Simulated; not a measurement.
Cost and result up the ladder for Cr(3-Clacac)3 (C15H18Cl3CrO6) (43 atoms). The state is a quartet with charge 0. Geometry: PBE-D4/def2-SVP.

```xyz
43

Cr   -0.005    0.024    0.013
O    -1.757   -0.831    0.126
C    -2.636   -0.979   -0.792
C    -3.900   -1.697   -0.393
C    -2.467   -0.506   -2.121
Cl   -3.771   -0.812   -3.268
C    -1.332    0.208   -2.590
C    -1.261    0.674   -4.022
O    -0.326    0.497   -1.853
H    -4.047   -2.605   -1.011
H    -4.787   -1.055   -0.567
H    -3.836   -1.972    0.675
H    -0.309    1.209   -4.181
H    -1.331   -0.189   -4.716
H    -2.116    1.338   -4.263
O     0.329   -0.430    1.882
C     0.844   -1.496    2.368
C     0.945   -1.560    3.870
C     1.305   -2.577    1.569
Cl    1.999   -3.968    2.401
C     1.250   -2.619    0.150
C     1.783   -3.813   -0.600
O     0.761   -1.677   -0.565
H     2.000   -1.691    4.187
H     0.392   -2.438    4.262
H     0.533   -0.630    4.299
H     1.647   -3.648   -1.683
H     2.856   -3.971   -0.372
H     1.258   -4.739   -0.287
O    -0.795    1.719    0.570
C    -0.222    2.850    0.750
C    -1.110    3.980    1.203
C     1.167    3.065    0.543
Cl    1.791    4.690    0.820
C     2.090    2.066    0.133
C     3.545    2.407   -0.064
O     1.760    0.850   -0.090
H    -1.082    4.817    0.476
H    -0.755    4.394    2.168
H    -2.144    3.606    1.309
H     4.088    1.499   -0.380
H     3.660    3.202   -0.828
H     3.985    2.807    0.872
```

The program on 2 threads of AMD EPYC 7R13 on a shared host and a share (18 GiB) of an NVIDIA H100 80GB HBM3. Times are rough, and most runs start from the orbitals of an earlier one. PBE0-D4/def2-TZVP serves as the yardstick here, not as an exact answer. Differences are given only for rows in sets of like size (and for xTB, whose basis is part of the method), since another set adds its own error. Binding counts from free atoms at the same level (Cr septet, O triplet, C triplet, Cl doublet, H doublet; other spins of the atoms weren't run), without zero-point energy or a counterpoise term.

The 6-31G sets use Cartesian d functions. B3LYP takes the VWN-RPA correlation. Correlated methods freeze 41 core orbitals; core or outer-core shells of Cr are correlated, in sets that lack core-valence functions. The rows differ in basis, and correlated rows in double-zeta sets carry the largest basis error. Single mean-field runs in def2-SVP, def2-TZVP are fitted with def2-universal-jkfit.

Correlated methods converge slowly with the basis, most of all in double-zeta sets.

| level | functions | wall time |
| --- | --- | --- |
| HF/6-31G | 293 | 8 s |
| HF/STO-3G | 168 | 9.5 s |
| B3LYP-D4/6-31G | 293 | 13 s |
| MP2/def2-SVP | 469 | 17 s |
| BHLYP-D4/def2-TZVP | 915 | 19 s |
| PBE0-D4/def2-TZVP | 915 | 20 s |
| PBE-D4/def2-SVP | 469 | 20 s |
| PBE-D4/def2-TZVP (with forces) | 915 | 21 s |
| HF/def2-TZVP | 915 | 21 s |
| r2SCAN-D4/def2-TZVP (with forces) | 915 | 23 s |
| PBE0-D4/def2-SVP | 469 | 30 s |
| B97M-V/def2-TZVP | 915 | 32 s |

Problem. Estimate what each level gives for the binding energy per atom (eV).

Solution. 
```tsv
level	binding energy per atom (eV)	difference from PBE0-D4/def2-TZVP (eV)
HF/6-31G	2.99	–
HF/STO-3G	3.85	–
B3LYP-D4/6-31G	4.47	–
MP2/def2-SVP	4.47	–
BHLYP-D4/def2-TZVP	4.38	-0.24
PBE0-D4/def2-TZVP	4.61	0.00
PBE-D4/def2-SVP	4.84	–
PBE-D4/def2-TZVP (with forces)	4.76	0.14
HF/def2-TZVP	3.21	-1.41
r2SCAN-D4/def2-TZVP (with forces)	4.61	0.00
PBE0-D4/def2-SVP	4.69	–
B97M-V/def2-TZVP	4.58	-0.03
```
